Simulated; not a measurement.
def2 core potentials replace the inner electrons of Sn. The geometry has C3 symmetry (within 0.05 Å) and had no frequency check at the DFT level, so a distortion to lower symmetry isn't ruled out.

B3LYP has the VWN-RPA correlation part, as in Gaussian. 

# adamantane-like cage (HSn)3(methylSn)S6 (charge 0, multiplicity 1)

These are B3LYP-D3(BJ)/def2-SVP // PBE0-D3(BJ)/def2-SVP in values and carry that method's errors.

The HOMO is -7.06 eV and the dipole moment is 1.45 D. The LUMO is -2.06 eV. The HOMO–LUMO gap comes out as 5.00 eV and the total energy is -3288.0649 Ha.

Bonds (Å): Sn1–S5 2.423, Sn1–S6 2.423, Sn1–S7 2.423, Sn1–C14 2.131, Sn2–S5 2.414, Sn2–S9 2.418, Sn2–S10 2.418, Sn2–H11 1.706, Sn3–S6 2.414, Sn3–S8 2.418, Sn3–S10 2.418, Sn3–H12 1.706, Sn4–S7 2.414, Sn4–S8 2.418, Sn4–S9 2.418, Sn4–H13 1.706, C14–H15 1.098, C14–H16 1.098, C14–H17 1.098. Angles (°): S5–Sn1–S6 111.7, S5–Sn1–S7 111.7, S5–Sn1–C14 107.1, S6–Sn1–S7 111.7, S6–Sn1–C14 107.1, S7–Sn1–C14 107.1, S5–Sn2–S9 112.2, S5–Sn2–S10 112.2, S5–Sn2–H11 106.9, S9–Sn2–S10 112.0, S9–Sn2–H11 106.5, S10–Sn2–H11 106.5, S6–Sn3–S8 112.2, S6–Sn3–S10 112.2, S6–Sn3–H12 106.9, S8–Sn3–S10 112.0, S8–Sn3–H12 106.5, S10–Sn3–H12 106.5, S7–Sn4–S8 112.2, S7–Sn4–S9 112.2, S7–Sn4–H13 106.9, S8–Sn4–S9 112.0, S8–Sn4–H13 106.5, S9–Sn4–H13 106.5, Sn1–S5–Sn2 104.3, Sn1–S6–Sn3 104.3, Sn1–S7–Sn4 104.3, Sn3–S8–Sn4 103.8, Sn2–S9–Sn4 103.8, Sn2–S10–Sn3 103.8, Sn1–C14–H15 108.9, Sn1–C14–H16 108.8, Sn1–C14–H17 108.8, H15–C14–H16 110.1, H15–C14–H17 110.1, H16–C14–H17 110.1.
